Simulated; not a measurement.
Mt, configuration [Rn] 5f14 6d7 6f2 (a chosen configuration; the ground configuration is not known). Method: non-relativistic Kohn-Sham, BP86, spin-polarised, spherical densities, point nucleus; open shells are filled with parallel spins first (spin-orbit coupling, left out, can overturn this in heavy ions); relativity is left out, which matters for an element this heavy; computed with a radial shooting solver on a logarithmic mesh with Libxc functionals.

Unscreened Slater integrals over Kohn-Sham orbitals (hartree). They are taken over the spin-up orbitals.

integral        value
F0(6f,6f)    0.090306
F2(6f,6f)    0.048714
F4(6f,6f)    0.032177
F6(6f,6f)    0.023698
F0(6f,6d)     0.11572
F2(6f,6d)   0.0099065
F4(6f,6d)   0.0027246
G1(6f,6d)   0.0029089
G3(6f,6d)   0.0017004
G5(6f,6d)   0.0011762
F0(6f,6p)     0.11589
F2(6f,6p)   0.0059858
G2(6f,6p)  0.00069145
G4(6f,6p)  0.00046600
F0(6f,6s)     0.11592
G3(6f,6s)  0.00035788
F0(6d,6d)     0.50347
F2(6d,6d)     0.26902
F4(6d,6d)     0.18033
F0(6d,6p)     0.56465
F2(6d,6p)     0.28941
G1(6d,6p)     0.34781
G3(6d,6p)     0.21812
F0(6d,6s)     0.58041
G2(6d,6s)     0.24647
F0(6p,6p)     0.66148
F2(6p,6p)     0.36379
F0(6p,6s)     0.68973
G1(6p,6s)     0.47987
F0(6s,6s)     0.72301

Derived for the open shells (J is the average intra-shell exchange parameter used in DFT+U). 6d: Racah B = F2/49 - 5 F4/441 = 0.003446 hartree, C = 35 F4/441 = 0.01431 hartree, C/B = 4.15, F4/F2 = 0.670, J = (F2 + F4)/14 = 0.03210 hartree. 6f: F4/F2 = 0.661, F6/F2 = 0.486, J = (286 F2 + 195 F4 + 250 F6)/6435 = 0.004061 hartree.

Timing: the run behind this needed 0.32 s (wall time) on one thread (processor not recorded).
